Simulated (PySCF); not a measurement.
C2H6AlF, charge +1, doublet, geometry from GFN2-xTB (such geometries of metal compounds can be far from the true shape) (a state made from the parent by changing its charge; the spin is typed, not shown lowest).

The PySCF input:
```python
from pyscf import gto, scf, dft

mol = gto.Mole()
mol.atom = '''
    Al   -0.067417    0.043178   -0.064645
    C     1.854826   -0.187101   -0.676458
    H     2.105596   -1.249915   -0.638556
    H     2.501818    0.391608   -0.012752
    H     1.873977    0.200062   -1.702762
    C    -0.670872   -0.547591    1.781208
    H    -1.394086   -1.356043    1.630716
    H    -1.163713    0.320572    2.232726
    H     0.197162   -0.876264    2.355430
    F    -1.149785    0.712979   -1.072547
'''
mol.basis = '3-21g'
mol.charge = 1
mol.spin = 1
mol.verbose = 4
mol.build()

mf = dft.UKS(mol)
mf.xc = 'camb3lyp'
mf.kernel()
```

Task: Give the HOMO energy at the level CAMB3LYP/3-21G run with PySCF.

Result: -16.11 eV

Task: Predict the total energy from CAMB3LYP/3-21G.

Result: -419.4420 Eh

Task: Predict the number of basis functions from CAMB3LYP/3-21G.

Result: 52

Task: What is the computed Mulliken (on the basis functions themselves) charges in atom order (CAMB3LYP/3-21G)?

Result: Al1 1.19, C2 -0.90, H3 0.32, H4 0.32, H5 0.33, C6 -0.90, H7 0.32, H8 0.32, H9 0.31, F10 -0.32

Task: What is the computed <S^2> (CAMB3LYP/3-21G)?

Result: 0.768

These values belong to the state on which the SCF converged, which isn't shown to be the lowest.
